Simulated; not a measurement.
Values are calculated unless marked as measured or tabulated.
Ir3+, configuration [Xe] 4f14 5d(3/2: 4, 5/2: 1) 6p(1/2: 1, 3/2: 0) (not the ground configuration).

Level of theory: Dirac Kohn-Sham, relativistic LDA (MacDonald-Vosko exchange, VWN5 correlation), spin-unpolarised, spherical densities, finite nucleus; Fermi nuclear charge, rms radius 5.4032 fm (a radial shooting solver on a logarithmic mesh with Libxc functionals).

Energy parts (eV):
total: -484535.75
kinetic: 549688.94
electron-nucleus: -1212436.51
Hartree: 186413.11
exchange-correlation: -8201.30

Orbitals (lengths in bohr, moments of r in powers of bohr; <r^-3> diverges for s and p1/2; r(90%) holds 90 % of the orbital's charge):
\begin{tabular}{lrrrr}
orbital & occ. & eigenvalue (eV) & r(90%) & <r^-3> \\ \hline
1s1/2 & 2 & -75481.85 & 0.0320 & - \\
2s1/2 & 2 & -13241.89 & 0.115 & - \\
2p1/2 & 2 & -12700.57 & 0.101 & - \\
2p3/2 & 4 & -11094.59 & 0.111 & 18580 \\
3s1/2 & 2 & -3126.347 & 0.280 & - \\
3p1/2 & 2 & -2881.080 & 0.272 & - \\
3p3/2 & 4 & -2529.082 & 0.293 & 4275 \\
3d3/2 & 4 & -2115.597 & 0.266 & 746.3 \\
3d5/2 & 6 & -2039.070 & 0.272 & 625.9 \\
4s1/2 & 2 & -694.7313 & 0.610 & - \\
4p1/2 & 2 & -590.7815 & 0.622 & - \\
4p3/2 & 4 & -507.2413 & 0.670 & 1016 \\
4d3/2 & 4 & -335.6891 & 0.707 & 157.6 \\
4d5/2 & 6 & -320.0965 & 0.724 & 129.2 \\
5s1/2 & 2 & -133.5024 & 1.39 & - \\
4f5/2 & 6 & -100.8537 & 0.860 & 25.79 \\
5p1/2 & 2 & -100.3762 & 1.53 & - \\
4f7/2 & 8 & -97.7268 & 0.873 & 24.54 \\
5p3/2 & 4 & -86.4542 & 1.66 & 167.1 \\
5d3/2 & 4 & -41.5133 & 2.24 & 15.91 \\
5d5/2 & 1 & -39.9761 & 2.31 & 12.81 \\
6p1/2 & 1 & -26.0146 & 3.84 & - \\
6p3/2 & 0 & -23.9622 & 4.10 & 25.29 \\
\end{tabular}

The highest occupied level is 6p1/2 at -26.015 eV. Summed over all electrons, <r^2> = 41.66 bohr^2, which gives a Langevin (diamagnetic) susceptibility term of -33 x 10^-6 cm^3/mol. The density falls to 0.001 e/bohr^3 at r = 3.84 bohr. The electron density at the nucleus is 1.793e+06 e/bohr^3.

The calculation behind this took 0.18 s (wall time) on one thread (processor not recorded).
